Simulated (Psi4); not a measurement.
Here is a job for Psi4 on the cation PH2+, with one P–H bond stretched to twice its length. It runs as a spin-restricted closed shell; no broken-symmetry solution, which may lie lower at such a stretch, was tried.
```
memory 2 GB

molecule {
1 1
P     0.00298876   -0.00086836    0.11361593
H    -0.04741000    2.09012686   -1.80199725
H    -0.02262082   -1.03160389   -0.86004835
}

set {
  basis def2-svp
}

energy('pbe')
print_variables()
```

Question: What does this run give for the total energy, nuclear repulsion energy, number of basis functions?

Answer: 
```json
{
 "total_energy": "-341.7365 Eh",
 "nuclear_repulsion_energy": "8.5582 Eh",
 "number_of_basis_functions": "28"
}
```
